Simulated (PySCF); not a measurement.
Gas-phase reaction: 4 C2HF5 + F2 → 2 C2F5 + 4 CHF3

Energies from PySCF, thermal terms from the rigid-rotor harmonic-oscillator model, ideal gas at 1 bar. † marks an energy on the PBE0/def2-TZVP geometry and frequencies; other levels use their own. CCSD(T) freezes the core. 6-31G* has spherical d functions here. Open shells (unrestricted): C2F5 (multiplicity 2); the rest are closed-shell singlets. B3LYP is the form with VWN-RPA correlation. C2F5: computed as isolated molecules; such fragments, hydroxides, amides, oligomers or adducts are transient or little studied in the gas. CCSD(T) isn't extrapolated to the basis-set limit. The harmonic model lacks anharmonicity and excited electronic states, which grow with temperature; levels with a mode under 35 cm⁻¹ are left out. Internal rotation in C2HF5, C2F5 is treated as a harmonic vibration of one conformer, which makes the entropy rough.

```csv
level,"ΔE electronic, kJ","ΔH°(298 K), kJ","ΔS°(298 K), J/K","ΔG°(1600 K), kJ"
B3LYP/6-31G*,-134,-141,183,-407
CCSD(T)/def2-SVP†,-132,-139,185,-408
PBE/def2-TZVP†,-148,-155,185,-425
PBE0/def2-SVP†,-158,-165,185,-434
r2SCAN/def2-TZVP†,-167,-174,185,-444
LDA/def2-TZVP†,-103,-110,185,-379
```
ΔH° is lowest at r2SCAN/def2-TZVP† and highest at LDA/def2-TZVP†. No reference value is set beside these.
